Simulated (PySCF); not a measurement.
## Radial density of U⁸⁸⁺ (uranium, charge +88)

BP86, [He] 2s2, closed-shell 1S. All numbers are calculated (PySCF 2.14, the non-relativistic Hamiltonian (point nucleus), in an uncontracted even-tempered set (17 s from 80 bohr⁻², ratio 2.2; 8 p from 120 bohr⁻², ratio 2.4; 5 d from 360 bohr⁻², ratio 2.4; 5 f from 550 bohr⁻², ratio 2.4; 4 g from 820 bohr⁻², ratio 2.4)).

```
r (bohr)  4πr²ρ (e/bohr)
0.000261          0.4502
0.000439           1.233
0.000739           3.300
 0.00124           8.509
 0.00209           20.58
 0.00352           44.71
 0.00591           80.92
 0.00994           107.1
  0.0167           82.68
  0.0281           31.77
  0.0473           32.37
  0.0796           23.55
   0.134           1.862
   0.225        0.005874
```

A non-relativistic calculation at this Z misses sizeable relativistic shifts.
